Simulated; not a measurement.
CH₂BrClF (charge -1), singlet: a relaxation.

Input (in.yaml):

```yaml
crystal:
  periodic: [false, false, false]
  atoms:
    - {symbol: Br, position_ang: [-0.893878, -2.154052, 0.058094]}
    - {symbol: C, position_ang: [-0.115112, -0.280001, -0.099385]}
    - {symbol: F, position_ang: [0.047436, 0.081914, -1.378360]}
    - {symbol: Cl, position_ang: [0.929332, 2.254487, 0.572629]}
    - {symbol: H, position_ang: [0.890778, -0.313875, 0.432034]}
    - {symbol: H, position_ang: [-0.858457, 0.411527, 0.414988]}
basis:
  gaussian: {orbitals: def2-TZVPD}
total_charge: -1
hamiltonian: {xc: pbe0, dispersion: d4}
relax: {f_tol: 0.005, max_steps: 200}
```

Run by:

```bash
dft run in.yaml --threads 4 --pin off --events-out ev --progress --plain --max-ram 9574MiB
```

Output of the program:

```
Functional definition: PBE0
  name "PBE0"
  cite "Adamo & Barone, J. Chem. Phys. 110, 6158 (1999) doi:10.1063/1.478522"
  cite "Perdew, Burke & Ernzerhof, Phys. Rev. Lett. 77, 3865 (1996) doi:10.1103/PhysRevLett.77.3865"
  parent pbe
  parameter a = 0.25
  parameter kappa = 0.804
  parameter beta = 0.06672455060314922
  exchange = (1 - a)*pbe_x(kappa = kappa, mu = beta*pi^2/3) + a*exact_x
  correlation = pbe_c(beta = beta)
1253 factors; their error is unknown
mean field evaluation 1: about -86341.3406 eV, gradient 2.8e1 eV
mean field evaluation 2: about -86339.8146 eV, gradient 4.0e1 eV
mean field evaluation 4: about -86342.9929 eV, gradient 2.0e0 eV
mean field evaluation 8: about -86343.0006 eV, gradient 3.6e-2 eV
mean field evaluation 16: about -86343.3471 eV, gradient 9.4e-5 eV
mean field -86343.34706340 eV, -3173.0594789571 hartree, gradient 3.0e-5 eV, S^2 0.000000; 0 other end points of the search recorded, 0 dependent functions left out
the calculation of the forces begins
reference -86343.34710951 eV, -3173.0594806520 hartree; 35, 35 occupied and 163, 163 virtual orbitals, 1253 factors
relax step   1: F+E_penalty+E_count = -86343.44670422 eV  Δ(F+E_penalty+E_count) = +0.000e0 eV  max|allowed force component| = 1.539e0 eV/Å  Δτ_max = 0.0000 Å  (29 SCF iters, accepted)
relax step   2: F+E_penalty+E_count = -86343.61857609 eV  Δ(F+E_penalty+E_count) = -1.719e-1 eV  max|allowed force component| = 4.445e-1 eV/Å  Δτ_max = 0.1944 Å  (39 SCF iters, accepted)
relax step   3: F+E_penalty+E_count = -86343.64892151 eV  Δ(F+E_penalty+E_count) = -3.035e-2 eV  max|allowed force component| = 2.439e-1 eV/Å  Δτ_max = 0.0543 Å  (32 SCF iters, accepted)
relax step   4: F+E_penalty+E_count = -86343.66528880 eV  Δ(F+E_penalty+E_count) = -1.637e-2 eV  max|allowed force component| = 1.165e-1 eV/Å  Δτ_max = 0.1435 Å  (32 SCF iters, accepted)
relax step   5: F+E_penalty+E_count = -86343.67228378 eV  Δ(F+E_penalty+E_count) = -6.995e-3 eV  max|allowed force component| = 4.657e-2 eV/Å  Δτ_max = 0.1160 Å  (31 SCF iters, accepted)
relax step   6: F+E_penalty+E_count = -86343.67448976 eV  Δ(F+E_penalty+E_count) = -2.206e-3 eV  max|allowed force component| = 1.218e-1 eV/Å  Δτ_max = 0.1122 Å  (31 SCF iters, accepted)
relax step   7: F+E_penalty+E_count = -86343.67572742 eV  Δ(F+E_penalty+E_count) = -1.238e-3 eV  max|allowed force component| = 1.926e-2 eV/Å  Δτ_max = 0.0408 Å  (31 SCF iters, accepted)
relax step   8: F+E_penalty+E_count = -86343.67579831 eV  Δ(F+E_penalty+E_count) = -7.089e-5 eV  max|allowed force component| = 3.584e-3 eV/Å  Δτ_max = 0.0084 Å  (33 SCF iters, accepted)
Total energy: -86343.67584403 eV, -3173.0715614225 hartree
Atom 0 at    -0.840688    -2.017856     0.399602 Å, force    -0.000220    -0.000520     0.000460 eV/Å
Atom 1 at    -0.120920    -0.297402    -0.245645 Å, force    -0.000840    -0.002064    -0.001706 eV/Å
Atom 2 at    -0.115531    -0.316325    -1.601593 Å, force     0.000079     0.000155    -0.001569 eV/Å
Atom 3 at     0.958382     2.338293     1.160677 Å, force    -0.001019    -0.002485    -0.001193 eV/Å
Atom 4 at     0.883983    -0.195296     0.151529 Å, force    -0.001585     0.003529     0.001979 eV/Å
Atom 5 at    -0.765128     0.488587     0.135431 Å, force     0.003584     0.001385     0.002029 eV/Å
Dipole moment:    -0.853604    -2.072396    -0.596513 e Å

[the SCF lines of later steps are left out]
```

Hardware: 4 CPU threads of a Oxide Virtual Turin-like, shared host. Wall time about 21 s.
